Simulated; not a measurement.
`F[SiH](F)/C=C\[SiH3]` + `C[O][GeH]([OH])[Cl]` → `C[O][GeH]([Cl])[O][SiH3]` + `C=C[SiH](F)F`  (ligand exchange at the Si–C bond)

Calculated with an electronic-structure code (gas phase, PBE0-D4/def2-TZVP geometries, no zero-point term in ΔE). CBS: MP2 limit from def2 TZ/QZ plus the TZ coupled-cluster correction, frozen cores. Functionals use def2-TZVPP. B3LYP here is the variant with VWN-RPA as its local correlation; programs differ in this. For Ge outer-core shells are correlated without core-valence functions, which leaves a few kJ/mol of doubt a bond. Scalar relativity is left out up to krypton. One conformer a species, not always the lowest.

`F[SiH](F)/C=C\[SiH3]`:

```xyz
12

F     1.229   -0.538    2.950
Si    0.336    0.033    1.765
F     0.600    1.599    1.701
C     0.906   -0.800    0.215
C     0.413   -0.611   -1.015
Si   -0.966    0.563   -1.470
H    -1.079   -0.171    2.125
H     1.719   -1.519    0.341
H     0.853   -1.186   -1.832
H    -2.039   -0.176   -2.186
H    -1.520    1.171   -0.232
H    -0.452    1.633   -2.363
```

`C[O][GeH]([OH])[Cl]`:

Z-matrix (Å, degrees):
```
C
O 1 1.413
H 1 1.095 2 111.8
H 1 1.097 2 111.9 3 -122.2
H 1 1.091 2 107.5 3 119.1
Ge 2 1.758 1 121.0 3 58.0
Cl 6 2.153 2 107.2 1 -52.2
O 6 1.750 2 106.3 1 -170.6
H 6 1.526 2 114.8 1 69.1
H 8 0.961 6 112.6 2 47.6
```

`C[O][GeH]([Cl])[O][SiH3]`:

Cartesian coordinates in Å:
```
C -1.442 -1.391 -0.329
O -1.405 -0.302 -1.230
Ge -0.609 1.193 -0.787
Cl -1.494 1.934 1.023
O 1.085 0.909 -0.451
Si 2.030 0.283 0.737
H -1.902 -1.113 0.626
H -2.045 -2.176 -0.788
H -0.441 -1.793 -0.137
H -0.753 2.180 -1.934
H 1.393 0.452 2.069
H 2.249 -1.167 0.491
H 3.333 0.990 0.710
```

`C=C[SiH](F)F`:

```xyz
9

C     0.709   -1.247   -0.555
C     0.286   -0.510    0.469
Si   -0.574    1.096    0.231
F    -0.802    1.325   -1.325
F    -2.004    1.061    0.924
H     0.553   -0.937   -1.583
H     1.225   -2.193   -0.411
H     0.470   -0.867    1.481
H     0.137    2.272    0.769
```

```
             level  ΔE (kJ/mol)  difference from CCSD(T)/CBS
            PBE-D4        -93.7                         19.3
         r2SCAN-D4       -107.2                          5.8
           PBE0-D4       -101.3                         11.7
          B3LYP-D4       -112.0                          1.0
           ωB97X-V       -111.5                          1.5
            B2PLYP       -114.3                         -1.3
               PBE        -93.1                         19.9
            r2SCAN       -106.8                          6.2
             B3LYP       -111.3                          1.7
     HF/def2-TZVPP       -134.2                        -21.2
    MP2/def2-TZVPP       -114.6                         -1.6
   CCSD/def2-TZVPP       -116.3                         -3.3
CCSD(T)/def2-TZVPP       -113.1                         -0.1
    MP2/def2-QZVPP       -115.2                         -2.2
      HF/CBS(def2)       -136.5                        -23.5
     MP2/CBS(def2)       -114.5                         -1.5
       CCSD(T)/CBS       -113.0                            0
```

Largest T1 diagnostic among the species: 0.012.

From PBE to PBE0 (25 % exact exchange), in def2-TZVPP and without D4, ΔE moves by −7.5 kJ/mol. In def2-TZVPP, CCSD(T) changes the Hartree–Fock value by +21.1 kJ/mol (the triples alone add +3.2 kJ/mol) and MP2 changes it by +19.7 kJ/mol.

CCSD(T)/CBS has its own doubt, a few kJ/mol and more with outer-core shells, so smaller differences from it don't rank the levels.

Wall times of runs on species here (9 to 13 atoms): PBE-D4/def2-TZVPP single point (4 runs), 2 to 5 s each on 2 to 4 threads, plus one NVIDIA H100 GPU for 2 of the runs; r2SCAN-D4/def2-TZVPP single point (4 runs), 2.5 to 8 s each on 2 to 4 threads, plus one NVIDIA H100 GPU for 2 of the runs; B3LYP-D4/def2-TZVPP single point (4 runs), 2.2 to 7.5 s each on 2 to 4 threads, plus one NVIDIA H100 GPU for 2 of the runs; MP2/def2-QZVPP single point (4 runs), 3.5 to 32 s each on 2 to 4 threads, plus one NVIDIA H100 GPU for 2 of the runs; PBE0-D4/def2-TZVP relaxation (4 runs), 27 to 73 s each on 2 to 4 threads, plus one NVIDIA H100 GPU for 2 of the runs; PBE0-D4/def2-TZVP vibrational analysis (2 runs), 3.1 to 3.5 min each on 2 to 4 threads. They ran on AMD EPYC 7R13 or Intel Xeon Platinum 8259CL (where recorded). Some hosts and some GPUs were shared, so the times are rough. The program was a development build.
